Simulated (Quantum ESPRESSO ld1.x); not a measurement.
Problem. At-, configuration [Rn]. All-electron calculation, non-relativistic Kohn-Sham, Slater X-alpha with alpha = 1, spin-unpolarised, spherical densities, point nucleus; relativity is left out, which matters for an element this heavy. Program: ld1.x of Quantum ESPRESSO 7.5. Some entries of the table are withheld. Estimate them.

orbital  occ.  eigenvalue (eV)  <1/r> (bohr^-1)  r(max) (bohr)
1s          2         -85472.5            84.51        0.01181
2s          2         -14590.1            19.99        0.06397
2p          6         -14090.8            20.04        0.04952
3s          2         -3554.73            7.820         0.1737
3p          6         -3311.33            7.785         0.1629
3d         10         -2853.19            7.731         0.1273
4s          2         -827.134            3.485         0.3825
4p          6         -717.393            3.407         0.3798
4d         10         -512.771            3.245            (1)
4f         14              (2)            2.972         0.3194
5s          2         -149.193            1.543         0.8121
5p          6         -109.839            1.447         0.8458
5d         10         -43.3769            1.216         0.9413
6s          2         -10.1093           0.5886          1.892
6p          6          -1.6845           0.4753          2.195

Solution. 
(1) 4d r(max) (bohr): 0.3688
(2) 4f eigenvalue (eV): -231.615

Run time: the run behind this needed 0.65 s on one thread of Intel Xeon at 2.6 GHz. The host was shared, so the time is rough.
